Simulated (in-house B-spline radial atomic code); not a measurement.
Successive ionisation energies of fermium; each step leads to the configuration of the next row (after the last: [Ne] 3s2 3p1/2(2) 3p3/2(2)). Dirac energy differences include first-order Breit, QED and recoil terms. NIST's values go from ground level to ground level; the uncertainty of those that are theory runs from under 0.1 % in few-electron ions to several per cent in heavy many-electron ones. Computed with an all-electron radial atomic-structure program (B-spline basis): Dirac-Hartree-Fock, jj configuration that fills j = l - 1/2 first, finite nuclei.

A number in brackets counts the electrons of a j subshell.

```tsv
ion	configuration	ionisation energy (eV)	tabulated value (eV)	computed minus tabulated (eV)	highest orbital	largest mean radius (bohr)
Fm76+	[Ar] 3d3/2(4) 3d5/2(2)	9960.2	9970	-10	3d5/2	0.13451
Fm77+	[Ar] 3d3/2(4) 3d5/2(1)	10155.5	10160	-5	3d5/2	0.13397
Fm78+	[Ar] 3d3/2(4)	10661.1	10660	1	3d3/2	0.13344
Fm79+	[Ar] 3d3/2(3)	10867.1	10860	7	3d3/2	0.13284
Fm80+	[Ar] 3d3/2(2)	?	?	?	?	?
Fm81+	[Ar] 3d3/2(1)	11284.2	11280	4	3d3/2	0.13166
Fm82+	[Ne] 3s2 3p6	?	?	?	?	?
Fm83+	[Ne] 3s2 3p1/2(2) 3p3/2(3)	12030.5	12020	11	3p3/2	0.13056
```

(1) Fill in the row of Fm80+.

(2) Fill in the row of Fm82+.

Answers

(1) ionisation energy (eV): 11074.8; tabulated value (eV): 11080; computed minus tabulated (eV): -5; highest orbital: 3d3/2; largest mean radius (bohr): 0.13225.

(2) ionisation energy (eV): 11851.0; tabulated value (eV): 11850; computed minus tabulated (eV): 1; highest orbital: 3p3/2; largest mean radius (bohr): 0.13107.

Time and hardware: 9 timed runs behind this took 0.22 to 0.6 s of wall time each (median 0.29 s), on one thread (processor not recorded).
